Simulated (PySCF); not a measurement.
States of one metal complex from SC-NEVPT2 in the d shell, PySCF, above the ground state:

| 2S+1 | degeneracy | energy / cm⁻¹ | f (electric dipole) |
| --- | --- | --- | --- |
| 3 | 1 | 0 | – |
| 1 | 2 | 9868 | – |
| 1 | 1 | 18829 | – |
| 3 | 3 | 23178 | 0 |
| 3 | 3 | 30759 | 0 |
| 1 | 3 | 33360 | – |
| 1 | 3 | 36732 | – |
| 3 | 3 | 48805 | 0 |
| 1 | 3 | 59546 | – |
| 1 | 2 | 59597 | – |
| 1 | 1 | 74939 | – |

Problem. Which of these complexes, all computed at model or optimised geometries, gave the data?
A. [AgF6]3- (d8, octahedral)
B. [Ti(NCH)6]2+ (d2, octahedral)
C. [Cr(CNH)6]2+ (d4, octahedral)
D. [NiI4]2- (d8, tetrahedral)

Solution. A. [AgF6]3- (d8, octahedral) has 3A2g, then 1Eg at 9868, 1A1g at 18829 cm⁻¹ (NEVPT2). The others: [Ti(NCH)6]2+ (d2, octahedral) has 3T1g, then 1T2g at 8930, 1Eg at 9132 cm⁻¹ (NEVPT2); [NiI4]2- (d8, tetrahedral) has 3A'' (from 3T1), then 3A'' (from 3T1) at 1107, 3A' (from 3T1) at 1158 cm⁻¹ (NEVPT2); [Cr(CNH)6]2+ (d4, octahedral) has 3Bg (from 3T1g), then 3Bg (from 3T1g) at 964, 3Ag (from 3T1g) at 989 cm⁻¹ (NEVPT2).

The d shell alone is too small an active space for [AgF6]3- (an active orbital has only 0.69 squared overlap with the free ion's shell): its levels, fitted parameters, g values and moments show what this model gives and aren't sound predictions.

On [AgF6]3-: NEVPT2 lifts 3T2g from 17079 to 23178 cm⁻¹; on the d shell alone it tends to overshoot states that fill the eg-type orbitals. NEVPT2 on the d shell alone tends to put d–d bands too high for such charged or covalently bound ions.

Time and hardware: 4 timed runs behind this (inputs of 5 to 19 atoms) took 15 to 46 s of wall time each, on one thread of various Arm Neoverse and Intel Xeon processors. The hosts were shared, so the times are rough.
